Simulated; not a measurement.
Input:

Input:
```yaml
crystal:
  periodic: [false, false, false]
  atoms:
    - {symbol: Sn, position_ang: [-0.00349532, -0.01260940, 0.62871775]}
    - {symbol: Cl, position_ang: [1.19244980, 1.38873918, -0.89050383]}
    - {symbol: Cl, position_ang: [-1.18216943, -1.35165270, -0.95866602]}
basis:
  gaussian:
    orbitals: def2-TZVP
hamiltonian:
  xc: {name: PBE}
relax: {f_tol: 0.003, max_steps: 100}
```

**Question.** What final total energy does it print?

**Answer.** -1134.47310 Eh (PBE/def2-TZVP). The basis has 124 functions.
